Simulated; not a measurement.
Reactions of `O[B](F)[GeH3]`.

Computed with an electronic-structure code on PBE0-D4/def2-TZVP structures; ΔE is electronic, products minus reactants. CCSD(T)/CBS adds triple-zeta CCSD(T) − MP2 to the extrapolated MP2 energy (def2 sets, frozen cores). This one scheme is used for every species, atoms too. Open shells (•) are unrestricted, without spin–orbit coupling. Spin–orbit coupling would lower the free atoms: a little for B, F, O; clearly for Ge. For Br, Ge outer-core shells are correlated without core-valence functions, so the limit isn't a true one: a few kJ/mol of doubt a bond, and 10 to 20 or more in all where bonds break to atoms. Scalar relativity is left out up to krypton. One conformer a species, not always the lowest.

```json
{"reaction": "`O[B](F)[GeH3]` + H–F → `[F][GeH3]` + `OBF`", "CCSD(T)/CBS(def2) (kJ/mol)": "?"}
{"reaction": "`O[B](F)[GeH3]` + HCl → `F[B](Cl)[GeH3]` + H₂O", "CCSD(T)/CBS(def2) (kJ/mol)": "49"}
{"reaction": "`O[B](F)[GeH3]` + CH₄ → `C[B](F)[GeH3]` + H₂O", "CCSD(T)/CBS(def2) (kJ/mol)": "140"}
{"reaction": "`O[B](F)[GeH3]` → `B[O][GeH2][F]`", "CCSD(T)/CBS(def2) (kJ/mol)": "49"}
{"reaction": "`O[B](F)[GeH3]` + `[CH3][AlH2]` → `[CH3][AlH][B](F)[GeH3]` + H₂O", "CCSD(T)/CBS(def2) (kJ/mol)": "?"}
{"reaction": "`O[B](F)[GeH3]` + H₂O → `OB(O)F` + GeH₄", "CCSD(T)/CBS(def2) (kJ/mol)": "-133"}
{"reaction": "`O[B](F)[GeH3]` → B• + F• + Ge• + 4 H• + O•", "CCSD(T)/CBS(def2) (kJ/mol)": "2844"}
{"reaction": "`O[B](F)[GeH3]` + `C#CC` → `CC#[C][GeH3]` + `OBF`", "CCSD(T)/CBS(def2) (kJ/mol)": "-33"}
{"reaction": "`O[B](F)[GeH3]` + `F[SiH2]O[SiH2][SiH3]` → `OB(F)[SiH2][SiH3]` + `F[SiH2][O][GeH3]`", "CCSD(T)/CBS(def2) (kJ/mol)": "?"}
{"reaction": "`O[B](F)[GeH3]` + HBr → `OB(F)Br` + GeH₄", "CCSD(T)/CBS(def2) (kJ/mol)": "-81"}
```

(1) Fill in the missing values. (Best estimate.)

Largest T1 diagnostic: 0.014, for `OB(F)[SiH2][SiH3]`.

Results:

(1) Computed: `O[B](F)[GeH3]` + H–F → `[F][GeH3]` + `OBF`: -61.5 kJ/mol; `O[B](F)[GeH3]` + `[CH3][AlH2]` → `[CH3][AlH][B](F)[GeH3]` + H₂O: +187.3 kJ/mol; `O[B](F)[GeH3]` + `F[SiH2]O[SiH2][SiH3]` → `OB(F)[SiH2][SiH3]` + `F[SiH2][O][GeH3]`: +64.0 kJ/mol.

Wall-clock times of runs on species here (2 to 12 atoms): PBE0-D4/def2-TZVP relaxation (21 runs), 0.65 to 89 s each; PBE0-D4/def2-TZVP vibrational analysis (17 runs), 0.8 s to 2.4 min each. They ran on 2 to 4 threads of various AMD EPYC, Arm Neoverse and Intel Xeon processors (where recorded). Some hosts were shared with other jobs. The program was a development build.
